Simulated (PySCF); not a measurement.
## Radial density of U⁷⁸⁺ (uranium, charge +78)

M06, [Ne] 3s2 3p2, high-spin 3P determinant. Calculation: PySCF 2.14, in an even-tempered Gaussian basis (16 s from 27 bohr⁻², ratio 2.5; 13 p from 36 bohr⁻², ratio 2.5; 4 d from 130 bohr⁻², ratio 2.7; 4 f from 200 bohr⁻², ratio 2.7); scalar relativity by spin-free X2C-1e.

| r (bohr) | 4πr²ρ (e/bohr) | 4πr²(ρα − ρβ) |
| --- | --- | --- |
| 0.0164 | 107.8 | 3.9964 |
| 0.0275 | 129.9 | 7.2051 |
| 0.0463 | 150.6 | 3.2175 |
| 0.0779 | 63.33 | 2.7816 |
| 0.131 | 40.44 | 17.8496 |
| 0.220 | 7.322 | 3.8703 |
| 0.371 | 0.05744 | 0.0291 |

Densities and radii are taken from the X2C orbitals without a picture-change correction, which distorts them close to the nucleus.

Spin-orbit coupling is strong in this species (close to jj coupling), so the high-spin LS determinant is a model state, not a physical level.
